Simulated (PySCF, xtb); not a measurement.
Ga(H)2(Cl)(SH2) (ClGaH4S), SMILES S.[GaH2][Cl] (of its parts, which are bonded in the computed structure), neutral, multiplicity 1.

Harmonic wavenumbers (cm⁻¹) from GFN2-xTB (xtb) at its own minimum, in rising order: 83, 101, 176, 281, 361, 385, 400, 448, 536, 704, 1114, 1690, 1707, 2384, 2391.

Q: What does PBE-D3(BJ)/def2-SVP run with PySCF 2.14.0 give at its own minimum? (An estimate is asked for; the answer gives what the named calculation found.)

A: 78, 109, 165, 314, 353, 410, 488, 506, 635, 713, 1141, 1926, 1941, 2570, 2628. Paired by order, the mean absolute difference is 84 cm⁻¹ and the zero-point energies are 18.2 and 20.0 kcal/mol.
